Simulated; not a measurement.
**Ligand exchange: BH(CH3)(NH2) + InH2(OH) → BH(CH3)(OH) + InH2(NH2)**

Species: BH(CH3)(NH2), singlet; InH2(OH), singlet; BH(CH3)(OH), singlet; InH2(NH2), singlet. The partners trade NH2 for OH: B–NH2 and In–OH bonds give way to B–OH and In–NH2.

Shapes, held fixed at every level: PBE0-D4/def2-TZVP. Flexible molecules stand in one conformer, not always the lowest. Programs: an electronic-structure code. The zero-point and thermal change to 298 K, harmonic and unscaled (PBE0-D4/def2-TZVP), is -1.6 kJ/mol.

```json
{"level": "HF/def2-SVP", "kind": "Hartree–Fock", "ΔH(298 K) (kJ/mol)": "+2.4", "less CCSD(T)/def2-TZVPP": "-7.4", "core time (sum over the molecules)": "–"}
{"level": "BHLYP-D4/def2-TZVPP", "kind": "global hybrid", "ΔH(298 K) (kJ/mol)": "+11.0", "less CCSD(T)/def2-TZVPP": "+1.2", "core time (sum over the molecules)": "12 s"}
{"level": "wB97M-V/def2-TZVPP", "kind": "range-separated hybrid", "ΔH(298 K) (kJ/mol)": "+11.5", "less CCSD(T)/def2-TZVPP": "+1.7", "core time (sum over the molecules)": "39 s"}
{"level": "wB97X-V/def2-TZVPP", "kind": "range-separated hybrid", "ΔH(298 K) (kJ/mol)": "+12.0", "less CCSD(T)/def2-TZVPP": "+2.2", "core time (sum over the molecules)": "31 s"}
{"level": "B2PLYP/def2-TZVPP", "kind": "double hybrid", "ΔH(298 K) (kJ/mol)": "+13.2", "less CCSD(T)/def2-TZVPP": "+3.4", "core time (sum over the molecules)": "19 s"}
{"level": "CCSD/def2-SVP", "kind": "coupled cluster or CI", "ΔH(298 K) (kJ/mol)": "+4.1", "less CCSD(T)/def2-TZVPP": "-5.7", "core time (sum over the molecules)": "–"}
{"level": "CCSD(T)/def2-TZVPP", "kind": "coupled cluster or CI", "ΔH(298 K) (kJ/mol)": "+9.8", "less CCSD(T)/def2-TZVPP": "0.0", "core time (sum over the molecules)": "2 min"}
```

The highest level, CCSD(T)/def2-TZVPP, gives ΔH(298 K) = +9.8 kJ/mol; the levels span +2.4 to +13.2. The column of differences is taken from that level and isn't an error. No measured value is set beside it here. For atoms past krypton def2 sets carry core potentials with scalar relativity. Outer-core shells of In are correlated, in sets that cover them unevenly. Core time is wall time times threads, on shared x86 and Arm servers, and rough.

Run times: 28 timed runs behind this (inputs of 5 to 9 atoms) needed 0.96 to 65 s of wall time each (median 3.3 s), on 2 threads of AMD EPYC 7R13 (where recorded). For example: CCSD(T)/def2-SVP single point (4 runs), 0.96 to 2.1 s each; BHLYP-D4/def2-TZVPP single point (4 runs), 1 to 2.1 s each; wB97X-V/def2-TZVPP single point (4 runs), 2.6 to 6 s each; wB97M-V/def2-TZVPP single point (4 runs), 3.4 to 7.5 s each; CCSD(T)/def2-TZVPP single point (4 runs), 9 to 25 s each; PBE0-D4/def2-TZVP vibrational analysis (4 runs), 24 to 65 s each. This isn't a like-for-like benchmark. Some hosts were shared, and the program was a development build.
